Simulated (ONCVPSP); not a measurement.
## Pseudopotential generation for ruthenium (Ru): ONCV, PBEsol, scalar-relativistic.

```
Element                 : ruthenium (Ru)
Generator               : ONCVPSP 4.0.1
Type                    : optimised norm-conserving Vanderbilt (ONCV)
Functional              : PBEsol
Relativity              : scalar-relativistic
Frozen core             : [Ar] 3d10 4s2
Valence charge          : 14
Reference configuration : 4p6 4d7 5s0.5 5p0.5
Partial waves           : 5s: rc 2.25 bohr, ncon 4, nbas 8, qcut 2.6 1/bohr, 2 projectors, debl 0.6 Ha; 4p+5p: rc 1.85 bohr, ncon 4, nbas 9, qcut 9.1 1/bohr, 2 projectors; 4d: rc 2.10 bohr, ncon 5, nbas 9, qcut 6 1/bohr, 2 projectors, debl 2.4 Ha
Local potential         : polynomial inside 1.35 bohr (lpopt 5, dvloc0 0 Ha)
Core correction         : Teter function, fcfact 5.5, rcfact 1.35
```

All-electron outer shells of the reference configuration (PBEsol, scalar-relativistic, ld1.x):

| shell | level (eV) | outermost node (bohr) | outermost maximum (bohr) |
| --- | --- | --- | --- |
| 3d | -273.95 | – | 0.30 |
| 4s | -77.16 | 0.48 | 0.92 |
| 4p | -47.24 | 0.49 | 0.98 |
| 4d | -6.04 | 0.48 | 1.21 |
| 5s | -4.85 | 1.24 | 2.69 |
| 5p | -1.33 | 1.41 | 3.82 |

Q: Does the generator finish with these settings?

A: Yes, a potential is produced and its reference levels are reproduced.

Q: Estimate the cutoffs (Ha) at which the residual kinetic energy of the hardest occupied pseudo-wave falls to 1 and 0.1 mHa per electron.

A: 17 Ha and 43 Ha.

Q: Does the potential have ghost states?

A: Ghosts flagged at negative energy: s at -59.2 eV; no localised positive-energy state flagged. A true bound ghost makes a file unfit for plane-wave use.

Its largest configuration-test error is -6.4 meV (4p6 4d6 5s1 5p1). 1 of 4 tests not solved or not reliable.

Timing: the ONCVPSP run behind this needed 3.5 s of wall time on one thread (processor not recorded).
